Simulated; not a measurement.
The numbers below are computed, except where a source is named.
Lr2+, configuration [Rn] 5f14 6d1 (not the ground configuration). Level of theory: non-relativistic Kohn-Sham, BLYP, spin-polarised, spherical densities, point nucleus; open shells are filled with parallel spins first (spin-orbit coupling, left out, can overturn this in heavy ions); relativity is left out, which matters for an element this heavy (a radial shooting solver on a logarithmic mesh with Libxc functionals).

Normalised radial functions P(r) = r R(r), r in bohr:

r,6p down,5f down,6d up
0.0007754,0.0006,0.0000,0.0000
0.0009027,0.0008,0.0000,0.0000
0.001059,0.0011,0.0000,0.0000
0.001233,0.0015,0.0000,0.0000
0.001436,0.0021,0.0000,0.0000
0.001671,0.0028,0.0000,0.0000
0.001961,0.0038,0.0000,0.0000
0.002283,0.0050,0.0000,0.0001
0.002658,0.0067,0.0000,0.0001
0.003119,0.0090,0.0000,0.0001
0.003632,0.0118,0.0000,0.0002
0.004228,0.0155,0.0000,0.0003
0.004961,0.0206,0.0000,0.0005
0.005776,0.0267,0.0000,0.0008
0.006724,0.0344,0.0001,0.0012
0.007828,0.0439,0.0001,0.0018
0.009186,0.0562,0.0002,0.0028
0.01069,0.0701,0.0003,0.0041
0.01245,0.0862,0.0006,0.0062
0.01461,0.1052,0.0010,0.0092
0.01701,0.1242,0.0017,0.0134
0.0198,0.1428,0.0029,0.0193
0.02324,0.1594,0.0051,0.0277
0.02705,0.1693,0.0086,0.0384
0.03149,0.1693,0.0142,0.0520
0.03666,0.1553,0.0232,0.0686
0.04302,0.1212,0.0379,0.0889
0.05008,0.0684,0.0592,0.1094
0.0583,-0.0025,0.0902,0.1284
0.06842,-0.0887,0.1365,0.1425
0.07965,-0.1672,0.1958,0.1448
0.09273,-0.2226,0.2710,0.1308
0.1088,-0.2327,0.3647,0.0934
0.1267,-0.1804,0.4600,0.0356
0.1475,-0.0672,0.5478,-0.0383
0.1717,0.0854,0.6085,-0.1155
0.2015,0.2400,0.6175,-0.1791
0.2346,0.3230,0.5505,-0.2005
0.2731,0.2971,0.3955,-0.1678
0.3204,0.1396,0.1394,-0.0733
0.373,-0.0943,-0.1691,0.0558
0.4343,-0.3280,-0.4992,0.1881
0.5096,-0.4702,-0.8134,0.2852
0.5933,-0.4369,-1.0295,0.3015
0.6907,-0.2317,-1.1342,0.2300
0.8041,0.0904,-1.1258,0.0824
0.9436,0.4563,-1.0191,-0.1216
1.098,0.7382,-0.8604,-0.3230
1.279,0.8988,-0.6802,-0.4989
1.501,0.9208,-0.4965,-0.6321
1.747,0.8251,-0.3453,-0.6982
2.034,0.6600,-0.2250,-0.7050
2.387,0.4642,-0.1330,-0.6562
2.779,0.2968,-0.0745,-0.5694
3.235,0.1686,-0.0382,-0.4583
3.766,0.0837,-0.0176,-0.3387
4.419,0.0338,-0.0068,-0.2214
5.144,0.0118,-0.0023,-0.1318
5.989,0.0034,-0.0007,-0.0690
7.028,0.0007,-0.0001,-0.0298
8.182,0.0001,0.0000,-0.0112

6p down: eigenvalue -39.614 eV, 4 radial nodes at r = 0.0580, 0.158, 0.352, 0.773 bohr, <r> = 1.62 bohr, 90 % of the charge inside 2.35 bohr. 5f down: eigenvalue -35.581 eV, 1 radial node at r = 0.344 bohr, <r> = 0.921 bohr, 90 % of the charge inside 1.44 bohr. 6d up: eigenvalue -15.711 eV, 3 radial nodes at r = 0.137, 0.350, 0.860 bohr, <r> = 2.39 bohr, 90 % of the charge inside 3.64 bohr.

The calculation behind this needed 0.27 s (wall time) on one thread (processor not recorded).
